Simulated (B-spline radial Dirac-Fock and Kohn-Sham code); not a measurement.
# Magnetic form factor of the 5f shell of Lr¹⁴⁺

System: lawrencium as Lr¹⁴⁺, [Xe] 4f14 5d10 5f8 6s2 6p1.

Model: Dirac-Fock densities. Program: an atomic code on a B-spline grid. ⟨j_K⟩ is the integral of the 5f radial density with the spherical Bessel function j_K(4πsr), s = sin θ/λ.

| s (Å⁻¹) | ⟨j0⟩ | ⟨j2⟩ | ⟨j4⟩ | ⟨j6⟩ |
| --- | --- | --- | --- | --- |
| 0 | 1.0000 | 0.0000 | 0.0000 | 0.0000 |
| 0.1 | 0.9458 | 0.0214 | 0.0002 | 0.0000 |
| 0.12 | 0.9229 | 0.0304 | 0.0004 | 0.0000 |
| 0.15 | 0.8819 | 0.0461 | 0.0009 | 0.0000 |
| 0.18 | 0.8341 | 0.0640 | 0.0017 | 0.0000 |
| 0.22 | 0.7619 | 0.0902 | 0.0036 | 0.0001 |
| 0.26 | 0.6827 | 0.1176 | 0.0067 | 0.0002 |
| 0.32 | 0.5576 | 0.1573 | 0.0137 | 0.0007 |
| 0.39 | 0.4136 | 0.1962 | 0.0258 | 0.0020 |
| 0.48 | 0.2501 | 0.2270 | 0.0467 | 0.0055 |
| 0.58 | 0.1131 | 0.2322 | 0.0731 | 0.0126 |
| 0.71 | 0.0106 | 0.2012 | 0.1035 | 0.0268 |
| 0.86 | -0.0262 | 0.1390 | 0.1222 | 0.0469 |
| 1.05 | -0.0107 | 0.0632 | 0.1165 | 0.0686 |
| 1.28 | 0.0232 | 0.0095 | 0.0829 | 0.0786 |
| 1.56 | 0.0394 | -0.0060 | 0.0381 | 0.0675 |

Radial moments of the shell: ⟨r²⟩ = 0.7542, ⟨r⁴⟩ = 0.8794, ⟨r⁶⟩ = 1.465 in powers of bohr.

Values without a named source are computed, but for edge energies of neutral atoms, which are taken from tables.
